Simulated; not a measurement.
Isoelectronic series with 49 electrons, all held in the configuration [Kr] 4d10 4f3, which need not be the ground one along the series. Method: Dirac Kohn-Sham, LDA (Slater exchange, Perdew-Wang correlation), spin-unpolarised, spherical densities, point nucleus; open shells fill j = l - 1/2 first; computed with a radial shooting solver on a logarithmic mesh with Libxc functionals. Total energies (hartree) and mean radii <r> (bohr) (* marks an orbital that is empty in some or all of the ions):

ion    E (hartree)  4f7/2*   4f5/2   4d5/2
Ho18+  -12506.3106  0.5707  0.5672  0.5560
Tm20+  -13422.7303  0.5302  0.5269  0.5263
Lu22+  -14377.2087  0.4960  0.4926  0.4998
Ta24+  -15370.4952  0.4665  0.4632  0.4758
Re26+  -16403.4028  0.4407  0.4374  0.4542
Ir28+  -17476.8144  0.4179  0.4146  0.4344
Au30+  -18591.6889  0.3976  0.3943  0.4164
Tl32+  -19749.0699  0.3794  0.3760  0.3998
Bi34+  -20950.0949  0.3629  0.3595  0.3845
At36+  -22196.0067  0.3478  0.3444  0.3703
Fr38+  -23488.1665  0.3341  0.3306  0.3572
Ac40+  -24828.0699  0.3215  0.3180  0.3449
Pa42+  -26217.3652  0.3098  0.3063  0.3335
Np44+  -27657.8756  0.2990  0.2954  0.3228
Am46+  -29151.6266  0.2890  0.2853  0.3128
Bk48+  -30700.8785  0.2796  0.2759  0.3033
Es50+  -32308.1661  0.2709  0.2671  0.2945
Md52+  -33976.3488  0.2627  0.2589  0.2861
Lr54+  -35708.6724  0.2550  0.2512  0.2782
Db56+  -37508.8475  0.2477  0.2439  0.2707
Bh58+  -39381.1505  0.2409  0.2370  0.2635
Mt60+  -41330.5546  0.2345  0.2305  0.2568
Rg62+  -43362.9036  0.2284  0.2243  0.2504

Run times: 23 timed runs behind this took 0.16 to 0.17 s of wall time each (median 0.16 s), on one thread (processor not recorded).
